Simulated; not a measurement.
Results of a calculation; reference values are marked as such.
The calcium ion Ca10+, configuration [Ne]. Code: a radial shooting solver on a logarithmic mesh with Libxc functionals. Model: scalar-relativistic Kohn-Sham, PBE, spin-unpolarised, spherical densities, finite nucleus; Fermi nuclear charge, rms radius 3.4776 fm.

Unscreened Slater integrals over Kohn-Sham orbitals (eV).

F0(2p,2p): 77.432
F2(2p,2p): 36.324
F0(2p,2s): 72.071
G1(2p,2s): 42.120
F0(2p,1s): 106.89
G1(2p,1s): 16.967
F0(2s,2s): 68.560
F0(2s,1s): 96.446
G0(2s,1s): 8.5028
F0(1s,1s): 333.39

The run behind this took 0.06 s on one thread of Intel Xeon Platinum 8259CL. The host was shared, so the time is rough.
